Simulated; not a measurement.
Results at the PBE0-D4/def2-TZVP geometry: LUMO energy (B3LYP/def2-TZVPP) -0.20 eV; LUMO energy (PBE0/def2-TZVPP) 0.08 eV; HOMO energy (PBE/def2-TZVPP) -6.38 eV.

Each molecule was computed in one conformer, which needn't be the lowest.

Task: Which molecule gave them?
A. `FC#CS`
B. `OC[SiH](S)Cl`
C. `C=NCS`
D. `SCO[SiH2]S`

Result: B. The others give `C=NCS`: -1.01, -0.76, -5.76; `FC#CS`: -0.35, -0.08, -5.66; `SCO[SiH2]S`: -0.12, 0.15, -5.94.

B3LYP here is the variant with VWN-RPA as its local correlation; programs differ in this.

Wall times of runs on species here: PBE0-D4/def2-TZVP vibrational analysis (2 runs), 33 s to 1.7 min each. They ran on 2 threads of Arm Neoverse V2. Shared hosts; development build.
